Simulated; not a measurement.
Input (SVWN5/def2-TZVP):

Input:
```yaml
crystal:
  periodic: [false, false, false]
  atoms:
    - {symbol: C, position_ang: [1.23448314, 0.05287386, -0.04170676]}
    - {symbol: C, position_ang: [-0.00215821, -0.19324077, 0.36534248]}
    - {symbol: O, position_ang: [-1.09840245, 0.16637655, -0.36650046]}
    - {symbol: H, position_ang: [1.43068242, 0.55386564, -0.97988651]}
    - {symbol: H, position_ang: [2.07052958, -0.24969872, 0.56997192]}
    - {symbol: H, position_ang: [-0.20832812, -0.69551305, 1.30547308]}
    - {symbol: H, position_ang: [-1.89961387, -0.09746483, 0.09463082]}
basis:
  gaussian:
    orbitals: def2-TZVP
hamiltonian:
  xc: {name: SVWN5}
relax: {f_tol: 0.003, max_steps: 100}
```

Output:

```
Functional definition: SVWN5
integrals: 0.03 GiB planned
687 factors; their error is unknown
mean field: 0.27 GiB planned
mean field evaluation 1: about -4142.5397 eV, gradient 6.8e1 eV
mean field evaluation 2: about -4128.1390 eV, gradient 1.0e2 eV
mean field evaluation 4: about -4152.2677 eV, gradient 1.0e1 eV
mean field evaluation 8: about -4152.4495 eV, gradient 1.5e-1 eV
mean field evaluation 16: about -4152.4273 eV, gradient 4.5e-5 eV
mean field -4152.42731396 eV, -152.5988891715 hartree, gradient 4.5e-5 eV, S^2 0.000000; 0 other end points of the search recorded, 0 dependent functions left out
the calculation of the forces begins
reference -4152.42734355 eV, -152.5988902591 hartree; 12, 12 occupied and 105, 105 virtual orbitals, 687 factors
relax step   1: F+E_penalty+E_count = -4152.42731396 eV  Δ(F+E_penalty+E_count) = +0.000e0 eV  max|allowed force component| = 9.066e-1 eV/Å  Δτ_max = 0.0000 Å  (28 SCF iters, accepted)
these checks for a lower state are left out or cut short: starts, cluster_reference, orbital_swaps, neighbouring_geometries, increment
integrals: 0.03 GiB planned
687 factors; their error is unknown
mean field: 0.27 GiB planned
mean field -4152.43952294 eV, -152.5993378436 hartree, gradient 1.5e-5 eV, S^2 0.000000; 0 other end points of the search recorded, 0 dependent functions left out
the calculation of the forces begins
reference -4152.43955270 eV, -152.5993389373 hartree; 12, 12 occupied and 105, 105 virtual orbitals, 687 factors
relax step   2: F+E_penalty+E_count = -4152.43952294 eV  Δ(F+E_penalty+E_count) = -1.221e-2 eV  max|allowed force component| = 3.088e-1 eV/Å  Δτ_max = 0.0094 Å  (33 SCF iters, accepted)
these checks for a lower state are left out or cut short: starts, cluster_reference, orbital_swaps, neighbouring_geometries, increment
integrals: 0.03 GiB planned
687 factors; their error is unknown
mean field: 0.27 GiB planned
mean field evaluation 32: about -4152.4412 eV, gradient 1.5e-5 eV
mean field -4152.44118292 eV, -152.5993988466 hartree, gradient 1.6e-5 eV, S^2 0.000000; 0 other end points of the search recorded, 0 dependent functions left out
the calculation of the forces begins
reference -4152.44121276 eV, -152.5993999431 hartree; 12, 12 occupied and 105, 105 virtual orbitals, 687 factors
relax step   3: F+E_penalty+E_count = -4152.44118292 eV  Δ(F+E_penalty+E_count) = -1.660e-3 eV  max|allowed force component| = 5.002e-2 eV/Å  Δτ_max = 0.0039 Å  (33 SCF iters, accepted)
these checks for a lower state are left out or cut short: starts, cluster_reference, orbital_swaps, neighbouring_geometries, increment
integrals: 0.03 GiB planned
687 factors; their error is unknown
mean field: 0.27 GiB planned
mean field -4152.44125705 eV, -152.5994015709 hartree, gradient 1.6e-5 eV, S^2 0.000000; 0 other end points of the search recorded, 0 dependent functions left out
the calculation of the forces begins
reference -4152.44128690 eV, -152.5994026677 hartree; 12, 12 occupied and 105, 105 virtual orbitals, 687 factors
relax step   4: F+E_penalty+E_count = -4152.44125705 eV  Δ(F+E_penalty+E_count) = -7.413e-5 eV  max|allowed force component| = 1.891e-2 eV/Å  Δτ_max = 0.0013 Å  (34 SCF iters, accepted)
these checks for a lower state are left out or cut short: starts, cluster_reference, orbital_swaps, neighbouring_geometries, increment
integrals: 0.03 GiB planned
687 factors; their error is unknown
mean field: 0.27 GiB planned
mean field -4152.44128342 eV, -152.5994025401 hartree, gradient 1.6e-5 eV, S^2 0.000000; 0 other end points of the search recorded, 0 dependent functions left out
the calculation of the forces begins
reference -4152.44131327 eV, -152.5994036369 hartree; 12, 12 occupied and 105, 105 virtual orbitals, 687 factors
relax step   5: F+E_penalty+E_count = -4152.44128342 eV  Δ(F+E_penalty+E_count) = -2.637e-5 eV  max|allowed force component| = 6.125e-3 eV/Å  Δτ_max = 0.0020 Å  (34 SCF iters, accepted)
these checks for a lower state are left out or cut short: starts, cluster_reference, orbital_swaps, neighbouring_geometries, increment
integrals: 0.03 GiB planned
687 factors; their error is unknown
mean field: 0.27 GiB planned
mean field -4152.44128397 eV, -152.5994025601 hartree, gradient 1.6e-5 eV, S^2 0.000000; 0 other end points of the search recorded, 0 dependent functions left out
the calculation of the forces begins
reference -4152.44131382 eV, -152.5994036570 hartree; 12, 12 occupied and 105, 105 virtual orbitals, 687 factors
relax step   6: F+E_penalty+E_count = -4152.44128397 eV  Δ(F+E_penalty+E_count) = -5.467e-7 eV  max|allowed force component| = 1.086e-3 eV/Å  Δτ_max = 0.0002 Å  (34 SCF iters, accepted)
integrals: 0.03 GiB planned
687 factors; their error is unknown
mean field: 0.27 GiB planned
mean field evaluation 64: about -4152.4413 eV, gradient 1.5e-5 eV
mean field -4152.44128397 eV, -152.5994025601 hartree, gradient 1.6e-5 eV, S^2 0.000000; 1 other end points of the search recorded, 0 dependent functions left out
the calculation of the forces begins
reference -4152.44131382 eV, -152.5994036570 hartree; 12, 12 occupied and 105, 105 virtual orbitals, 687 factors
Total energy: -4152.44131382 eV, -152.5994036570 hartree
Atom 0 at     1.232302     0.053214    -0.042453 Å, force    -0.001086    -0.000051     0.000044 eV/Å
Atom 1 at    -0.006661    -0.190873     0.360652 Å, force     0.000527     0.000146    -0.000251 eV/Å
Atom 2 at    -1.087828     0.166557    -0.366342 Å, force     0.000543    -0.000048     0.000116 eV/Å
Atom 3 at     1.427543     0.559649    -0.990972 Å, force    -0.000081    -0.000075     0.000139 eV/Å
Atom 4 at     2.074109    -0.253651     0.577616 Å, force    -0.000102    -0.000047     0.000084 eV/Å
Atom 5 at    -0.212137    -0.699471     1.312777 Å, force     0.000094     0.000116    -0.000215 eV/Å
Atom 6 at    -1.900135    -0.098226     0.096047 Å, force     0.000105    -0.000041     0.000082 eV/Å
Dipole moment:    -0.267207    -0.153746     0.278138 e Å
```
